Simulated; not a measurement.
Input:

Input:
```yaml
crystal:
  periodic: [false, false, false]
  atoms:
    - {symbol: C, position_ang: [1.66543100, -0.40977207, -0.46982977]}
    - {symbol: C, position_ang: [0.77161488, 0.16369436, 0.31752861]}
    - {symbol: C, position_ang: [-0.58823084, 0.55387078, -0.15163795]}
    - {symbol: O, position_ang: [-1.60345332, -0.19171854, 0.66853918]}
    - {symbol: H, position_ang: [1.46686915, -0.62931719, -1.50636299]}
    - {symbol: H, position_ang: [2.64879531, -0.65714723, -0.11123748]}
    - {symbol: H, position_ang: [0.99289321, 0.40017643, 1.34765217]}
    - {symbol: H, position_ang: [-0.73442607, 0.32296504, -1.20850922]}
    - {symbol: H, position_ang: [-0.79547703, 1.60772843, 0.04463309]}
    - {symbol: H, position_ang: [-1.37396717, -1.14665713, 0.68347416]}
    - {symbol: H, position_ang: [-2.51333242, -0.04809877, 0.33300574]}
basis:
  gaussian:
    orbitals: def2-TZVP
hamiltonian:
  xc: b3lyp
  dispersion: d3bj
total_charge: 1
relax: {f_tol: 0.002, max_steps: 150}
```

What final total energy does it print?

-193.52307 Eh (B3LYP-D3(BJ)/def2-TZVP). The basis has 166 functions. The run takes around 110 core-seconds (rough).
